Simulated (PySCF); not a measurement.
B3LYP has the VWN-RPA correlation part, as in Gaussian. Delta-SCF ions had no search for a lower state. Excitations are Tamm–Dancoff values on a coarser integration grid. The basis has no diffuse functions, so Rydberg states are missing or too high.

Cartesian coordinates (Å):
SMILES: CO/C=C\c1ccccc1
```xyz
20

C      3.2473     1.6797     0.3145
O      1.9944     1.0377     0.2040
C      1.9544    -0.2684     0.5528
C      0.8497    -1.0385     0.4974
C     -0.5080    -0.6953     0.0730
C     -1.4948    -1.7032     0.0988
C     -2.8073    -1.4444    -0.2930
C     -3.1716    -0.1651    -0.7229
C     -2.2064     0.8466    -0.7545
C     -0.8923     0.5916    -0.3637
H      3.1069     2.7216    -0.0019
H      3.6171     1.6692     1.3558
H      4.0034     1.2068    -0.3379
H      2.9049    -0.6927     0.8998
H      1.0006    -2.0724     0.8184
H     -1.2183    -2.7067     0.4338
H     -3.5503    -2.2454    -0.2628
H     -4.1993     0.0421    -1.0308
H     -2.4812     1.8505    -1.0887
H     -0.1492     1.3863    -0.3920
```
Charge 0, multiplicity 1.

Q: What is the computed S1 excitation (TDA), dipole moment, S1 oscillator strength, total energy and vertical ionisation energy (Delta-SCF) (B3LYP-D3(BJ)/def2-TZVP // B3LYP-D3(BJ)/def2-SVP (PySCF))?

A: 
```json
{
 "S1 excitation (TDA)": "4.66 eV",
 "dipole_moment": "2.29 D",
 "S1 oscillator strength": "0.017",
 "total_energy": "-11547.68 eV",
 "vertical ionisation energy (Delta-SCF)": "7.49 eV"
}
```
